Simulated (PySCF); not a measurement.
Polarisability and C₆ of Fr⁺ (francium, charge +1)

[Rn], closed-shell 1S. Computed with PySCF 2.14 in aug-cc-pVTZ-X2C (10s9p7d4f, 100 functions), with scalar relativity by spin-free X2C-1e. Coupled (time-dependent) response in atomic units; α is the mean over directions.

```tsv
method	mean α (bohr³)	C₆ (like pair)	S(−4)
r2SCANh	19.72	202.1	48.96
```

S(−4) is the Cauchy moment in α(ω) = α(0) + S(−4) ω² + …

α(iu) at r2SCANh:

```csv
u (hartree),α(iu) (bohr³)
0,19.72
0.0500,19.60
0.100,19.25
0.200,17.97
0.300,16.24
0.500,12.58
0.750,8.962
1.00,6.538
1.50,3.866
2.00,2.563
3.00,1.381
5.00,0.5891
```

A single London oscillator, α(iu) = α/(1 + u²/ω²), gives C₆ = (3/4) ω α². Matching the computed C₆ needs ω = 4 × 202.1 / (3 × 19.72²) = 0.693 hartree.

For an ion, C₆ is the dispersion term alone; charge-induced terms of lower order in 1/R come first.

Spin-orbit coupling, which splits the p, d and f shells strongly at this Z, is absent.
